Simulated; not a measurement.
Values are calculated unless marked as measured or tabulated.
The dubnium ion Db4+, configuration [Hg] 5f14 6p5.5 6d1 7d0.5 (fractional occupations, a model configuration).

Code: a radial shooting solver on a logarithmic mesh with Libxc functionals. Model: Dirac Kohn-Sham, PBEsol, spin-unpolarised, spherical densities, point nucleus; open shells fill j = l - 1/2 first.

Energy parts (Ry):
total: -79559.7655
kinetic: 107761.3590
electron-nucleus: -214739.2644
Hartree: 28633.8752
exchange-correlation: -1215.7354

Orbitals (lengths in bohr, moments of r in powers of bohr):
orbital  occ.  eigenvalue (Ry)      <r^2>
1s1/2       2        -11892.74  0.0001743
2s1/2       2        -2345.780   0.002511
2p1/2       2        -2268.945   0.001672
2p3/2       4        -1711.117   0.002826
3s1/2       2        -618.4192    0.01644
3p1/2       2        -584.0146    0.01456
3p3/2       4        -451.0870    0.02057
3d3/2       4        -400.5835    0.01517
3d5/2       6        -376.2015    0.01671
4s1/2       2        -171.8415    0.07446
4p1/2       2        -155.8732    0.07314
4p3/2       4        -118.9981    0.09810
4d3/2       4        -94.94313    0.09437
4d5/2       6        -88.63331     0.1017
4f5/2       6        -56.94094    0.08964
4f7/2       8        -55.13889    0.09295
5s1/2       2        -43.64154     0.2968
5p1/2       2        -36.89114     0.3136
5p3/2       4        -26.90238     0.4207
5d3/2       4        -17.31671     0.4944
5d5/2       6        -15.86759     0.5362
6s1/2       2         -9.35835      1.359
6p1/2       2         -7.20798      1.622
6p3/2     3.5         -5.45573      2.309
5f5/2       6         -5.03706     0.9152
5f7/2       8         -4.78903     0.9671
6d3/2       1         -3.08375      3.918
6d5/2       0         -2.93430      4.280
7d3/2     0.5         -1.41930      19.50
7d5/2       0         -1.38424      20.49

The highest occupied level is 7d3/2 at -19.311 eV. The configuration is held as typed, so some empty levels lie below it. Summed over all electrons, <r^2> = 52.32 bohr^2, which gives a Langevin (diamagnetic) susceptibility term of -41.4 x 10^-6 cm^3/mol.

Run time: the calculation behind this needed 0.26 s (wall time) on one thread (processor not recorded).
